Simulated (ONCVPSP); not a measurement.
Cutoff test, potassium (K), ONCV

ONCVPSP 4.0.1 input, shortened (lines: element, Z, core and valence counts, functional; n l f; lmax; l rc ep ncon nbas qcut; lloc lpopt rc5 dvloc0; l nproj debl; icmod fcfact rcfact), LDA (Perdew-Wang 92), scalar-relativistic:

```
  K 19.00    4    2  -001012      upf
    1    0    2.00
    2    0    2.00
    2    1    6.00
    3    0    2.00
    3    1    6.00
    3    2    1.00
    2
    0    4.10    0.24    4    8    1.40
    1    1.40    0.00    4    8    5.60
    2    4.00    0.00    4    7    2.40
    4    4    1.10    3.00
    0    2    4.90
    1    1    0.40
    2    2    2.90
    1    0.35    0.00
```

In the s channel the program set the typed energies aside and used 0.050, 4.950 Ha.

Q: For each optimised wave give the share of its norm inside rc, the residual kinetic energy above qcut (Ha) and the cutoffs (Ha) for errors of 10, 1, 0.1 and 0.01 mHa per electron.

A:

```json
{"wave": "s projector 1", "norm inside rc": "0.205", "residual KE": "1.9e-03", "10 mHa": "0.5", "1 mHa": "1.5", "0.1 mHa": "8.6", "0.01 mHa": "11.0"}
{"wave": "s projector 2", "norm inside rc": "0.161", "residual KE": "1.0e+00", "10 mHa": "11.9", "1 mHa": "14.6", "0.1 mHa": "18.0", "0.01 mHa": "23.7"}
{"wave": "3p", "norm inside rc": "0.544", "residual KE": "1.1e-04", "10 mHa": "8.6", "1 mHa": "11.5", "0.1 mHa": "19.6", "0.01 mHa": "94.8"}
{"wave": "3d", "norm inside rc": "0.206", "residual KE": "2.0e-03", "10 mHa": "2.1", "1 mHa": "4.1", "0.1 mHa": "9.8", "0.01 mHa": "12.1"}
{"wave": "d projector 2", "norm inside rc": "0.219", "residual KE": "3.2e-01", "10 mHa": "4.5", "1 mHa": "6.1", "0.1 mHa": "11.0", "0.01 mHa": "14.5"}
```

The occupied waves need 12 Ha and 20 Ha for 1 and 0.1 mHa. Note: no bound ghost flagged but for a GHOST(-) flag that falls on a real empty level of the atom; GHOST(+) flagged for d at 78.0 eV.

Run time: the ONCVPSP run behind this took 3.3 s of wall time on one thread (processor not recorded).
